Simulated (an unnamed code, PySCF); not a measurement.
Isomers of CH7GeN: 1 is [CH3][GeH2][NH2], 2 is C[NH][GeH3]; one conformer of each (the lowest of an xTB search), B3LYP-D3(BJ)/def2-TZVP minima.
Isomer 1 (charge 0, multiplicity 1):
```csv
atom,x (Å),y (Å),z (Å)
C,-1.4568,0.2002,0.1939
Ge,0.2591,-0.4295,-0.5080
N,1.5790,0.1847,0.6471
H,-2.2794,-0.1607,-0.4234
H,-1.4820,1.2903,0.1999
H,-1.5906,-0.1591,1.2134
H,0.3678,-1.9665,-0.4875
H,0.4362,0.0591,-1.9710
H,1.6729,1.1925,0.6633
H,2.4939,-0.2109,0.4722
```
Isomer 2 (charge 0, multiplicity 1, Z-matrix in Å and degrees):
```
N
H 1 1.0111
C 1 1.4592 2 111.58
H 3 1.0924 1 109.40 2 172.65
H 3 1.0926 4 107.12 1 119.28
H 3 1.0992 4 107.50 5 115.75
Ge 1 1.8498 2 112.60 3 -135.71
H 7 1.5368 1 107.06 2 -44.45
H 7 1.5384 8 111.54 1 116.64
H 7 1.5509 8 109.68 9 120.12
```

No zero-point or thermal terms.

Frozen-core correlation. Filled d and f shells under p-block atoms count as core. CBS: X⁻³ extrapolation of the correlation energy, Hartree–Fock from the larger set. Rows in STO-3G carry no dispersion term and start afresh at each structure; the Pople sets are all-electron and without relativity.

Programs: unnamed code (Gaussian basis) for Hartree–Fock, density functionals and correlated methods; PySCF for M06-2X, STO-3G rows, the dispersion terms. Each number belongs to the level named beside it.

```json
[
 {"level": "HF/STO-3G", "electronic energy of isomer 2 less that of isomer 1 (kcal/mol)": "11.03"},
 {"level": "PBE/def2-TZVPP", "electronic energy of isomer 2 less that of isomer 1 (kcal/mol)": "17.17"},
 {"level": "revPBE/def2-TZVPP", "electronic energy of isomer 2 less that of isomer 1 (kcal/mol)": "17.40"},
 {"level": "revPBE-D4/def2-TZVPP", "electronic energy of isomer 2 less that of isomer 1 (kcal/mol)": "16.53"},
 {"level": "M06-2X/def2-TZVPP", "electronic energy of isomer 2 less that of isomer 1 (kcal/mol)": "18.08"},
 {"level": "MP2/cc-pVDZ", "electronic energy of isomer 2 less that of isomer 1 (kcal/mol)": "15.10"},
 {"level": "MP2/cc-pVQZ", "electronic energy of isomer 2 less that of isomer 1 (kcal/mol)": "…"},
 {"level": "SCS-MP2/cc-pVQZ", "electronic energy of isomer 2 less that of isomer 1 (kcal/mol)": "17.96"},
 {"level": "MP2/CBS(cc-pVTZ, cc-pVQZ) + ΔCCSD(T)/cc-pVTZ", "electronic energy of isomer 2 less that of isomer 1 (kcal/mol)": "18.33"}
]
```

Problem. Some entries are withheld; supply them.

Solution. 
- MP2/cc-pVQZ, electronic energy of isomer 2 less that of isomer 1 (kcal/mol): 19.02

The unnamed code is a program for electronic structure.
